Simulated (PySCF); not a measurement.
Cl4F2Ga2, neutral, multiplicity 1. Atoms are numbered in the order given.

```xyz
8

Ga     0.0000     0.0000     1.4851
Ga     0.0000     0.0000    -1.4851
F      1.2251     0.0000     0.0000
Cl     0.0000    -1.9047     2.4212
Cl     0.0000     1.9047     2.4212
F     -1.2251     0.0000     0.0000
Cl     0.0000    -1.9047    -2.4212
Cl     0.0000     1.9047    -2.4212
```
Charge 0, spin multiplicity 1.

Geometry optimised at TPSSh-D3(BJ)/def2-SVP. The isomer is the one that the SMILES or the coordinates give; other isomers of the formula were not compared.

The numbers are results of PySCF with PBE0/def2-SVP, not measurements.

Gas-phase values at a fixed geometry.

```json
{
 "total_energy": "-5888.04221 hartree",
 "point_group": "D2h",
 "highest_occupied_level": "-9.57 eV",
 "lowest_empty_level": "-2.08 eV",
 "orbital_gap": "7.48 eV",
 "dipole_moment": "0.000 e·Å",
 "quadrupole, principal values (traceless, Buckingham form, about the centre of nuclear charge)": "-3.69, -1.37, 5.05 D·Å",
 "mean_static_polarisability": "76.7 bohr³ (11.36 Å³)",
 "polarisability_principal_values": "50.8, 80.7, 98.5 bohr³"
}
```
